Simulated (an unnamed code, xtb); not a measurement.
**Ranking isomers of C4H11AlS**

3 gas-phase structures of C4H11AlS, from a drawn sample of its isomers (lower ones may exist). Each was relaxed with GFN2-xTB; where two conformers were screened, the lower at r2SCAN-D4/def2-SVP is listed:

A. `C[S][AlH][CH](C)C`, a singlet
B. `C[C@H]1C[S@+]([AlH3-])C1`, a singlet
C. `CC[CH2][AlH][S]C`, a singlet

Question: Make a reasoned guess at their ranking by r2SCAN-D4/def2-SVP single-point energy.

Answer: Calculated order at r2SCAN-D4/def2-SVP: C (0.0), A (14.0), B (189.4) kJ/mol.

Energies above the lowest of each column, in kJ/mol; the last columns are at B3LYP/def2-SVP geometries and were run for some of them only (a dash: not run or not comparable):

```tsv
structure	GFN2-xTB	HF/STO-3G	r2SCAN-D4/def2-SVP	B3LYP/def2-SVP	CCSD(T)/def2-SVP + ΔMP2/def2-TZVPP
C	17.3	0.0	0.0	0.0	0.0
A	36.7	7.3	14.0	12.1	9.3
B	0.0	196.4	189.4	–	–
```

CCSD(T)/def2-SVP + ΔMP2/def2-TZVPP puts C lowest of those it was run on; GFN2-xTB picks B. Some further structures that were screened fall inside this span and aren't listed. Flexible structures stand in one conformer each, not always the lowest. Frequencies (GFN2-xTB) were run for A, C alone. ΔMP2 is the change of the MP2 energy from the smaller to the larger basis.

Programs: unnamed code, xtb 6.7.1.

Wall time of the runs with 17 atoms in the input: unnamed code (12 runs), 0.16 to 72 s each. They ran on 4 threads of Arm Neoverse V2. The times give a sense of scale. The hosts were shared with other jobs. The unnamed code was a development build.
